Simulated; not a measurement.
`C[O][Sc]([F])[F]` + `C#CC` → `[CH3][Sc]([F])[F]` + `C#COC`  (formal exchange of groups at the Sc–O bond)

Calculated with an electronic-structure code (gas phase, PBE0-D4/def2-TZVP geometries, no zero-point term in ΔE). CCSD(T)/CBS is the MP2 limit (def2-TZVPP, def2-QZVPP) plus CCSD(T) − MP2 in def2-TZVPP, frozen cores. This one scheme is used for every species. Functionals use def2-TZVPP. For Sc outer-core shells are correlated without core-valence functions, which leaves a few kJ/mol of doubt a bond. Scalar relativity is left out up to krypton. One conformer a species, not always the lowest.

(1) Is it downhill or uphill in electronic energy at CCSD(T)/CBS, and by how much? (Estimate.)

(2) What do these levels give: BLYP-D4, B97M-V, BHLYP-D4, CAM-B3LYP-D4, ωB97M-V, PBE, r2SCANh, BHLYP, CAM-B3LYP, MP2/def2-SVP, SCS-MP2/def2-TZVPP, CCSD/def2-TZVPP? (Estimate.)

Largest T1 diagnostic among the species: 0.016.

## Answers

(1) Computed: Uphill: ΔE = +2.74 eV.

(2) Computed: BLYP-D4 2.68, B97M-V 2.69, BHLYP-D4 2.73, CAM-B3LYP-D4 2.72, ωB97M-V 2.64, PBE 2.60, r2SCANh 2.67, BHLYP 2.73, CAM-B3LYP 2.72, MP2/def2-SVP 2.97, SCS-MP2/def2-TZVPP 2.81, CCSD/def2-TZVPP 2.74 eV.

From BLYP to BHLYP (50 % exact exchange), in def2-TZVPP and without D4, ΔE moves by +0.04 eV. Leaving LDA and LC-ωPBE aside and taking each functional with its dispersion term where it has one, the values, not all of them listed here, spread over 0.18 eV, from revPBE-D4 to B2PLYP.

Wall times of runs on species here (7 to 8 atoms): BLYP-D4/def2-TZVPP single point (4 runs), 0.6 to 2.6 s each; BHLYP-D4/def2-TZVPP single point (4 runs), 0.8 to 5.5 s each; wB97M-V/def2-TZVPP single point (4 runs), 2.6 to 14 s each; CCSD(T)/def2-TZVPP single point (4 runs), 7 s to 2.9 min each. They ran on 2 to 4 threads of Arm Neoverse V1 or Arm Neoverse V2 (where recorded). Some hosts were shared with other jobs. The program was a development build.
